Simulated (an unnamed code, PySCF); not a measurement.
Positional isomers: azulene hydroxy+boryl. Gas-phase values, no solvent. One relaxed conformer stands for each flexible species; it need not be the lowest. Strings in code marks are SMILES.

Quantity: electronic energy of isomers of C10H9BO relative to `Bc1c(O)cc2cccccc1-2`, in kJ/mol. The restricted reference of `Bc1c(O)cc2cccccc1-2`, `Bc1cc(O)ccc2cccc1-2`, `Bc1ccc2ccc(O)ccc1-2` and `Bc1ccc2cccc-2cc1O` is unstable towards unrestricted orbitals.

Level 1: PBE-D3(BJ)/def2-TZVP // PBE0-D3(BJ)/def2-SVP (PySCF)
Level 2: B3LYP/3-21G // PBE0-D3(BJ)/def2-SVP (PySCF)
Level 3: PBE/6-31G* // PBE0-D3(BJ)/def2-SVP (PySCF)
Level 4: HF/cc-pVDZ // PBE0-D3(BJ)/def2-SVP (unnamed code)

```json
[
 {"species": "`Bc1ccc2cccc-2cc1O`", "level 1": "79.9", "level 2": "83.1", "level 3": "80.4", "level 4": "82.1"},
 {"species": "`Bc1cc(O)ccc2cccc1-2`", "level 1": "72.1", "level 2": "82.0", "level 3": "74.7", "level 4": "75.3"},
 {"species": "`Bc1ccc2ccc(O)ccc1-2`", "level 1": "22.32", "level 2": "25.67", "level 3": "22.81", "level 4": "18.09"}
]
```
